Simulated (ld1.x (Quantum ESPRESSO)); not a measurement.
# Logarithmic derivatives: Mo, ultrasoft

molybdenum, ultrasoft, made with ld1.x (Quantum ESPRESSO) 7.5 (PBE, fully relativistic). Core [Ar] 3d10 4s2, reference 4p6 4d5 5s0 5p1. Waves: 5s (bound, empty): rcut 2.35, rcutus 2.75 bohr; 5s channel at 0.05 Ry: rcut 2.35, rcutus 2.75 bohr; 4p (bound): rcut 1.65, rcutus 2.15 bohr; 5p (bound): rcut 1.65, rcutus 2.15 bohr; 4d (bound): rcut 2.55, rcutus 2.85 bohr; 4d channel at 3.2 Ry: rcut 2.55, rcutus 2.85 bohr. Local part: all-electron potential smoothed inside 1.95 bohr (lloc = -2). Core correction: none. Augmentation charge: built from norm-conserving waves at rcut, not smoothed further.

Open shells are filled in proportion to 2j + 1 (rel_dist='average').

The phase is arctan(r·u′/u) with u = r·R(r), unwrapped; energies in Ry, scanned from -5 to 5 Ry. A pole is an energy at which the radial function vanishes at the test radius. The pseudo phase is shifted by a multiple of π to meet the all-electron one at the reference energy, and phase errors are pseudo minus all-electron; the curves can meet again beyond the range given. Levels narrower than the energy grid can be missing from the lists of poles. n/a: not evaluated, since a narrow level or a reset projector energy made the automatic matching unsafe.

```
channel  radius (bohr)  reference energy (Ry)  poles, all-electron      poles, pseudo  unbroken range about the reference energy with phases within 0.05 rad  phase error 1 Ry above the reference energy (rad)
      s           3.10                  -0.37                 1.15               1.12                                                                    n/a                                                n/a
   p1/2           3.10                  -0.13          -3.03, 2.02  -3.08, 1.47, 3.94                                       not even at the reference energy                                             +0.428
   p3/2           3.10                  -0.13          -2.85, 2.13  -2.90, 1.54, 3.94                                       not even at the reference energy                                             +0.569
   d3/2           3.10                  -0.38          -0.14, 3.91              -0.15                                       not even at the reference energy                                             +0.117
   d5/2           3.10                  -0.36          -0.12, 3.94              -0.12                                       not even at the reference energy                                             +0.115
```

A Bessel basis up to 400 Ry misses an occupied level by 0.43 Ry, so cutoffs and ghosts were not judged. The potential misses its own reference levels by up to 0.7 eV.

Phases in the p1/2 channel:

```json
{"E (Ry)": "-5.00", "all-electron": "1.417", "pseudo": "1.417"}
{"E (Ry)": "-4.48", "all-electron": "1.406", "pseudo": "1.406"}
{"E (Ry)": "-3.96", "all-electron": "1.392", "pseudo": "1.392"}
{"E (Ry)": "-3.44", "all-electron": "1.365", "pseudo": "1.363"}
{"E (Ry)": "-2.92", "all-electron": "-1.723", "pseudo": "-1.735"}
{"E (Ry)": "-2.40", "all-electron": "-1.786", "pseudo": "-1.784"}
{"E (Ry)": "-1.88", "all-electron": "-1.826", "pseudo": "-1.820"}
{"E (Ry)": "-1.36", "all-electron": "-1.884", "pseudo": "-1.868"}
{"E (Ry)": "-0.84", "all-electron": "-1.992", "pseudo": "-1.947"}
{"E (Ry)": "-0.32", "all-electron": "-2.272", "pseudo": "-2.105"}
{"E (Ry)": "0.20", "all-electron": "-3.369", "pseudo": "-2.544"}
{"E (Ry)": "0.72", "all-electron": "-4.323", "pseudo": "-3.719"}
{"E (Ry)": "1.24", "all-electron": "-4.570", "pseudo": "-4.415"}
{"E (Ry)": "1.76", "all-electron": "-4.676", "pseudo": "-7.412"}
{"E (Ry)": "2.28", "all-electron": "-4.743", "pseudo": "-7.687"}
{"E (Ry)": "2.80", "all-electron": "-4.801", "pseudo": "-7.766"}
{"E (Ry)": "3.32", "all-electron": "-4.865", "pseudo": "-7.814"}
{"E (Ry)": "3.84", "all-electron": "-4.961", "pseudo": "-7.848"}
{"E (Ry)": "4.36", "all-electron": "-5.178", "pseudo": "-7.876"}
{"E (Ry)": "4.88", "all-electron": "-6.080", "pseudo": "-7.901"}
```

The run behind this needed 4 s of wall time on one thread (processor not recorded).
